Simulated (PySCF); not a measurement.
SMILES CC(C)(C)N=CC=[N] (C₆H₁₁N₂), doublet at its GFN2-xTB optimised geometry (Å):

```
19

C      1.3772    -1.8037    -0.0023
C     -0.1342    -1.5538     0.0020
C     -0.7758    -2.1699    -1.2483
C     -0.7677    -2.1640     1.2594
N     -0.5250    -0.1704     0.0005
C      0.2319     0.8223     0.0000
C     -0.3708     2.1856     0.0000
N      0.2381     3.2450     0.0010
H      1.5667    -2.8738    -0.0017
H      1.8373    -1.3745    -0.8903
H      1.8430    -1.3725     0.8817
H     -0.6186    -3.2450    -1.2558
H     -0.3356    -1.7436    -2.1470
H     -1.8430    -1.9664    -1.2558
H     -0.3218    -1.7334     2.1532
H     -0.6104    -3.2391     1.2710
H     -1.8348    -1.9605     1.2727
H      1.3233     0.8223     0.0000
H     -1.4671     2.1336    -0.0007
```

Calculation: unrestricted PBE0/def2-SVP in PySCF. Cells within 0.4 Å of a nucleus heavier than hydrogen are left out (blank, or x).

Map of the spin density (e/bohr³), clipped to [-0.05, 0.10] on the plane z = 0.0 Å:

```
|00000000000000000000000000000|
|00000000000000000000000000000|
|00000000000000000000000000000|
|00000000000001100000000000000|
|00000000000012300000000000000|
|00000000000017xx2100000000000|
|00000000000016xx9210000000000|
|00000000000000086100000000000|
|0000000001210x011100000000000|
|0000000001320x000000000000000|
|00000000001100110000000000000|
|000000000000013x0000000000000|
|00000000000000xx0000000000000|
|00000000000000010000000000000|
|000000000000xx000000000000000|
|000000000000xx000000000000000|
|00000000000000000000000000000|
|00000000000000x00000000000000|
|0000000000000xx00xx0000000000|
|00000000000000000xx0000000000|
|00000000000000000000000000000|
|00000000000000000000000000000|
|00000000000000000000000000000|
|00000000000000000000000000000|
|00000000000000000000000000000|
|00000000000000000000000000000|
|00000000000000000000000000000|
|00000000000000000000000000000|
|00000000000000000000000000000|
```
Scale: ten equal steps from -0.007 (start of '0') to 0.100 (end of '9'), in the order '0123456789'; x runs from -5.50 to 5.50, y from -5.50 (bottom) to 5.50 (top).
